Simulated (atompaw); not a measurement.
## gold (Au): PAW (atompaw) pseudisation with PBE, scalar-relativistic reference atom.

atompaw 4.2.0.5 input, output lines left out:

```
Au 79
GGA-PBE scalarrelativistic loggrid 2001 logderivrange -3 5 201
6 6 5 4 0 0
6 0 1
6 1 0
0 0 0
c
c
c
c
c
v
c
c
c
c
v
c
c
v
c
2
3.00 2.35 2.20 2.90
y
0.35
n
y
0.95
n
y
0.5
n
custom polynom vanderbiltortho sinc
3 0 vpsmatchnc
2.10
3.00
3.00
3.00
3.00
1.95
```

All-electron outer shells of the reference configuration (PBE, scalar-relativistic, ld1.x):

```json
{"shell": "4f", "level (eV)": "-81.12", "outermost node (bohr)": "–", "outermost maximum (bohr)": "0.37"}
{"shell": "5p", "level (eV)": "-59.78", "outermost node (bohr)": "0.52", "outermost maximum (bohr)": "0.96"}
{"shell": "5d", "level (eV)": "-6.88", "outermost node (bohr)": "0.56", "outermost maximum (bohr)": "1.21"}
{"shell": "6s", "level (eV)": "-5.76", "outermost node (bohr)": "1.11", "outermost maximum (bohr)": "2.32"}
{"shell": "6p", "level (eV)": "-0.77", "outermost node (bohr)": "1.32", "outermost maximum (bohr)": "3.64"}
```

(1) Does this generation succeed?

Results:

(1) No. atompaw 4.2.0.5 stopped with "atompaw: The overlap operator has at least one negative eigenvalue!": the overlap operator built from these waves and projectors is not positive definite.

Time and hardware: the atompaw run behind this lasted 14 s of wall time on one thread (processor not recorded).
